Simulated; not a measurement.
Question: Species: neutral roentgenium. Configuration: [Rn] 5f14 6d10 7p1 (a chosen configuration; the ground configuration is not known). Calculated with a radial shooting solver on a logarithmic mesh with Libxc functionals: Dirac Kohn-Sham, HCTH/407, spin-unpolarised, spherical densities, finite nucleus; open shells fill j = l - 1/2 first; Fermi nuclear charge, rms radius 6.05 fm (estimated from 0.836 A^(1/3) + 0.57 fm). Some entries of the table are withheld. Estimate them.

orbital  occ.  eigenvalue (hartree)  <1/r> (bohr^-1)
1s1/2       2             -6859.832            181.5
2s1/2       2             -1387.927            48.49
2p1/2       2             -1352.910            49.14
2p3/2       4             -974.5756            28.45
3s1/2       2             -370.7845            17.03
3p1/2       2                   (1)            17.09
3p3/2       4                   (2)            11.58
3d3/2       4             -234.5253              (3)
3d5/2       6             -218.7154              (4)
4s1/2       2             -105.1478            7.250
4p1/2       2             -96.61320            7.183
4p3/2       4             -70.68927            5.305
4d3/2       4             -57.30742            5.140
4d5/2       6             -53.07066            4.841
4f5/2       6             -35.47356            4.628
4f7/2       8             -34.23051            4.516
5s1/2       2             -26.85135              (5)
5p1/2       2             -23.04465            3.247
5p3/2       4             -15.67271            2.517
5d3/2       4             -10.10132            2.314
5d5/2       6              -9.04974            2.190
6s1/2       2              -4.66763              (6)
6p1/2       2              -3.31890            1.360
5f5/2       6                   (7)            1.808
5f7/2       8                   (8)            1.760
6p3/2       4              -1.83822            1.041
6d3/2       4              -0.35600           0.7556
7s1/2       0              -0.34523           0.5084
6d5/2       6              -0.25142           0.6890
7p1/2       1              -0.11538           0.3670
7p3/2       0              -0.04754           0.2359

Answer: 
(1) 3p1/2 eigenvalue (hartree): -353.4000
(2) 3p3/2 eigenvalue (hartree): -262.1216
(3) 3d3/2 <1/r> (bohr^-1): 11.48
(4) 3d5/2 <1/r> (bohr^-1): 10.65
(5) 5s1/2 <1/r> (bohr^-1): 3.346
(6) 6s1/2 <1/r> (bohr^-1): 1.474
(7) 5f5/2 eigenvalue (hartree): -2.50993
(8) 5f7/2 eigenvalue (hartree): -2.29373

The calculation behind this took 0.23 s of wall time on one thread (processor not recorded).
